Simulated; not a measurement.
Ideal-gas functions of `[AlH2]/[N]=C\S` at 500 K and 1 bar, from a frequency run at PBE0-D4/def2-TZVP.

Molar mass 89.1 g/mol, point group Cs (symmetry number 1), electronic degeneracy 1, moments of inertia 22.89, 296.173, 311.15 u Å². Harmonic wavenumbers (cm⁻¹, unscaled): 75, 153, 230, 356, 376, 551, 588, 641, 745, 797, 899, 972, 1340, 1832, 1946, 1952, 2707, 3016.

Use S(trans) = R[1.5 ln M + 2.5 ln T − 1.1517]; rotational temperatures θ = 24.2544 K / I; S(rot) = R[ln(√π/σ · √(T³/θAθBθC)) + 1.5]; for each mode x = 1.438777 ν̃/T, S = R[x/(eˣ − 1) − ln(1 − e⁻ˣ)] and H = RT x/(eˣ − 1); 1 cm⁻¹ = 0.0119627 kJ/mol; R = 8.31446 J/(mol·K).

Q: By hand: the entropy, in J/(mol·K).

A: Translation 175.6. Rotation: θ = 1.0596, 0.0819, 0.078 K, giving 115.5. Vibration, mode by mode: 21.08, 15.20, 11.90, 8.47, 8.05, 5.30, 4.87, 4.31, 3.40, 3.02, 2.40, 2.03, 0.87, 0.27, 0.20, 0.20, 0.03, 0.01, in all 91.6. Electronic 0.0. Sum 382.7 J/(mol·K).

Q: By hand: H − E and G − E in kJ/mol, counted from the electronic energy.

A: Zero-point energy ½ × 19176 × 0.0119627 = 114.7; thermal vibration 23.9; translation, rotation and pV give 4 RT = 16.6. H − E = 155.2 kJ/mol, and G − E = 155.2 − 500 × 382.7/1000 = -36.2 kJ/mol.

Vibration gives 24 % of the entropy, 21.1 J/(mol·K) of it from the mode under 150 cm⁻¹: soft modes count most, and the harmonic formula is weakest for them. The sum counts one conformer and one mirror image; others add a mixing term.

Wall times of runs on this molecule (8 atoms): PBE0-D4/def2-TZVP relaxation, 24 s; PBE0-D4/def2-TZVP vibrational analysis, 1.8 min. They ran on 2 threads of Arm Neoverse V1. The hosts were shared with other jobs. The program was a development build.
